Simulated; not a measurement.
Reactions of `S[SiH2]BCl`.

Gas-phase electronic energies from the program, PBE0-D4/def2-TZVP geometries. CCSD(T)/CBS is the MP2 limit (def2-TZVPP, def2-QZVPP) plus CCSD(T) − MP2 in def2-TZVPP, frozen cores. This one scheme is used for every species. Functionals use def2-TZVPP. Elements past krypton have def2 core potentials. For Ga, Ge, In outer-core shells are correlated without core-valence functions, which leaves a few kJ/mol of doubt a bond. Scalar relativity is left out up to krypton. Each species was taken in one conformer, which may not be the lowest. Close contacts that the SMILES don't draw, and that count in the energies: S···Ga 2.84 Å in `[CH3][GaH][SiH2]S`.

```
                                                                     reaction  CCSD(T)/CBS(def2) (kcal/mol)
                          `S[SiH2]BCl` + `CCCCC=O` → `O=CCBCl` + `CCC[SiH2]S`                             ?
                          `S[SiH2]BCl` + `CC(=O)O` → `CC(=O)OBCl` + `[SiH3]S`                         -29.0
  `S[SiH2]BCl` + `[F][GeH]([F])[GeH3]` → `FB[SiH2]S` + `[F][GeH]([Cl])[GeH3]`                             ?
                                    `S[SiH2]BCl` + `BC` → `BCBCl` + `[SiH3]S`                          -9.7
                          `S[SiH2]BCl` + `[SiH3]S` → `[SiH3]S[SiH2]S` + `BCl`                         -20.5
                 `S[SiH2]BCl` + `C#[C][AlH2]` → `[AlH2][BH]Cl` + `C#C[SiH2]S`                             ?
        `S[SiH2]BCl` + `[CH3][GaH][SiH3]` → `[SiH3]BCl` + `[CH3][GaH][SiH2]S`                           0.8
`S[SiH2]BCl` + `[CH3][In]([NH2])[NH2]` → `CB[SiH2]S` + `[NH2][In]([NH2])[Cl]`                         -11.4
                            `S[SiH2]BCl` + `O=CCCl` → `S[SiH2]Cl` + `O=CCBCl`                         -47.4
                                `S[SiH2]BCl` + `CSCO` → `OCS[SiH2]S` + `CBCl`                         -32.9
```

Question: Fill in the missing values. (Estimate.)

Answer: the program gave: `S[SiH2]BCl` + `CCCCC=O` → `O=CCBCl` + `CCC[SiH2]S`: -15.5 kcal/mol; `S[SiH2]BCl` + `[F][GeH]([F])[GeH3]` → `FB[SiH2]S` + `[F][GeH]([Cl])[GeH3]`: -11.4 kcal/mol; `S[SiH2]BCl` + `C#[C][AlH2]` → `[AlH2][BH]Cl` + `C#C[SiH2]S`: +9.9 kcal/mol.

Largest T1 diagnostic: 0.015, for `CC(=O)O`.

Wall-clock times of runs on species here (4 to 16 atoms): PBE0-D4/def2-TZVPP single point (28 runs), 0.55 to 12 s each on 2 to 4 threads, plus one NVIDIA H100 GPU for 2 of the runs; MP2/def2-QZVPP single point (25 runs), 4.8 to 31 s each on 2 to 4 threads, plus one NVIDIA H100 GPU for 3 of the runs; PBE0-D4/def2-TZVP relaxation (28 runs), 3.1 to 66 s each on 2 to 4 threads, plus one NVIDIA H100 GPU for 3 of the runs; PBE0-D4/def2-TZVP vibrational analysis (23 runs), 3.1 s to 3.9 min each on 2 to 4 threads, plus one NVIDIA H100 GPU for one of the runs. They ran on various AMD EPYC, Arm Neoverse and Intel Xeon processors (where recorded). Some hosts and some GPUs were shared, so the times are rough. The program was a development build.
